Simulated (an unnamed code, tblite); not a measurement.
Forces on C₁₀H₂₄O₆Ti (relaxed from a model of cis-Ti(OEt)2(moe)2, whose bonding it doesn't keep) at its PBE-D4/def2-SVP geometry. Charge 0, multiplicity 1.

The xTB rows come from tblite. Single mean-field runs in def2-TZVP are fitted with def2-universal-jkfit.

GFN2-xTB (tblite), largest force 0.84 eV/Å:

```xyz
41
positions Å, forces eV/Å
Ti   -0.850    0.102    0.314   -0.063    0.029   -0.001
O    -1.902    1.410   -0.349    0.104   -0.462   -0.002
C    -2.934    1.468   -1.304    0.178   -0.241    0.699
C    -2.387    1.825   -2.682    0.232    0.185   -0.701
H    -3.467    0.487   -1.344    0.209    0.236   -0.023
H    -3.678    2.231   -0.976    0.274   -0.131   -0.113
H    -3.201    1.871   -3.434    0.443   -0.033    0.456
H    -1.876    2.809   -2.657   -0.307   -0.551    0.055
H    -1.645    1.066   -3.006   -0.375    0.355    0.244
O     0.763    1.012    0.567   -0.757   -0.014    0.208
C     0.894    2.173    1.353   -0.659   -0.370   -0.191
C     2.348    2.630    1.412    0.780    0.299    0.071
H     0.258    2.993    0.935    0.226   -0.235   -0.014
H     0.511    1.987    2.388    0.182   -0.060   -0.248
H     2.450    3.546    2.032   -0.100   -0.547   -0.358
H     2.994    1.842    1.853   -0.405    0.419   -0.260
H     2.734    2.857    0.397   -0.272   -0.163    0.565
O    -1.543   -1.428   -0.492    0.380    0.128   -0.059
C    -1.242   -2.069   -1.689   -0.452    0.171    0.412
C     0.215   -1.791   -2.058    0.720    0.097   -0.186
O     0.424   -0.419   -1.740    0.062    0.060   -0.032
C     1.707    0.085   -2.069    0.253   -0.121   -0.004
H    -1.907   -1.699   -2.509    0.202    0.003    0.256
H    -1.400   -3.172   -1.618    0.034    0.309    0.127
H     0.413   -1.984   -3.138   -0.078    0.134    0.319
H     0.911   -2.423   -1.456   -0.302    0.200   -0.175
H     2.514   -0.564   -1.658   -0.352    0.259   -0.200
H     1.830    0.157   -3.173   -0.059   -0.022    0.427
H     1.784    1.080   -1.597   -0.124   -0.420   -0.223
O    -1.469   -0.101    2.035    0.150   -0.378   -0.133
C    -1.259   -1.242    2.821   -0.550    0.391   -0.429
C     0.225   -1.575    2.871    0.637   -0.015    0.160
O     0.655   -1.774    1.529    0.075    0.109    0.039
C     2.060   -1.749    1.386    0.365    0.047   -0.088
H    -1.815   -2.116    2.400    0.190    0.280    0.019
H    -1.631   -1.074    3.859    0.100    0.094   -0.311
H     0.418   -2.488    3.486   -0.055    0.273   -0.301
H     0.783   -0.723    3.330   -0.229   -0.282   -0.248
H     2.475   -0.743    1.623   -0.225   -0.458   -0.069
H     2.547   -2.516    2.032   -0.250    0.330   -0.211
H     2.293   -1.982    0.329   -0.180    0.094    0.524
```

r2SCAN-D4/def2-TZVP (unnamed code), largest force 0.63 eV/Å:

```
Ti 0.171 -0.124 -0.028
O -0.058 0.046 -0.113
C -0.544 -0.082 -0.038
C 0.207 0.101 -0.271
H 0.270 0.456 0.021
H 0.385 -0.349 -0.128
H 0.359 -0.034 0.374
H -0.255 -0.470 0.004
H -0.360 0.346 0.140
O 0.023 0.034 0.023
C -0.350 0.362 0.307
C 0.358 0.043 -0.034
H 0.304 -0.390 0.153
H 0.199 0.052 -0.467
H -0.082 -0.427 -0.283
H -0.324 0.362 -0.203
H -0.203 -0.112 0.472
O 0.037 -0.075 -0.072
C -0.097 -0.212 -0.416
C 0.226 -0.417 -0.151
O -0.125 0.020 0.161
C 0.535 0.203 -0.100
H 0.296 -0.110 0.405
H 0.079 0.519 0.032
H -0.103 0.134 0.488
H -0.323 0.328 -0.244
H -0.416 0.269 -0.181
H -0.110 -0.054 0.527
H -0.053 -0.506 -0.272
O -0.015 -0.086 0.059
C -0.119 -0.414 0.193
C 0.144 0.079 0.540
O -0.094 0.067 -0.040
C 0.628 0.005 -0.058
H 0.249 0.430 0.152
H 0.182 -0.021 -0.496
H -0.095 0.397 -0.333
H -0.231 -0.360 -0.279
H -0.259 -0.478 -0.086
H -0.283 0.355 -0.277
H -0.155 0.111 0.518
```

PBE0-D4/def2-TZVP (unnamed code), largest force 0.60 eV/Å:

```
Ti -0.115 0.098 0.046
O -0.055 -0.222 -0.170
C -0.347 -0.063 0.041
C 0.167 0.064 -0.168
H 0.292 0.513 0.020
H 0.418 -0.385 -0.144
H 0.371 -0.034 0.384
H -0.264 -0.484 0.000
H -0.376 0.365 0.140
O -0.227 0.149 0.158
C -0.259 0.212 0.186
C 0.240 0.006 -0.037
H 0.340 -0.431 0.179
H 0.223 0.066 -0.527
H -0.082 -0.439 -0.291
H -0.329 0.377 -0.209
H -0.206 -0.113 0.490
O 0.213 0.011 -0.197
C -0.063 -0.098 -0.249
C 0.186 -0.123 -0.062
O 0.199 -0.244 -0.090
C 0.245 0.084 -0.020
H 0.335 -0.139 0.448
H 0.081 0.573 0.038
H -0.118 0.141 0.540
H -0.368 0.356 -0.284
H -0.445 0.298 -0.198
H -0.111 -0.048 0.563
H -0.041 -0.524 -0.281
O 0.129 -0.296 -0.068
C -0.083 -0.262 0.112
C 0.160 0.044 0.246
O 0.203 0.087 0.315
C 0.316 0.008 -0.020
H 0.275 0.477 0.183
H 0.193 -0.023 -0.546
H -0.112 0.445 -0.365
H -0.267 -0.415 -0.296
H -0.275 -0.525 -0.102
H -0.297 0.381 -0.306
H -0.145 0.113 0.541
```

Wall time of the runs with 41 atoms in the input: r2SCAN-D4/def2-TZVP single point in the unnamed code, 7 s on one NVIDIA H100 GPU, with 2 threads; PBE0-D4/def2-TZVP single point in the unnamed code, 11 s on one NVIDIA H100 GPU, with 2 threads. They ran on 2 threads of AMD EPYC 7R13, plus one NVIDIA H100 GPU. The times give a sense of scale, and aren't a controlled comparison. The hosts and some GPUs were shared with other jobs. The unnamed code was a development build.
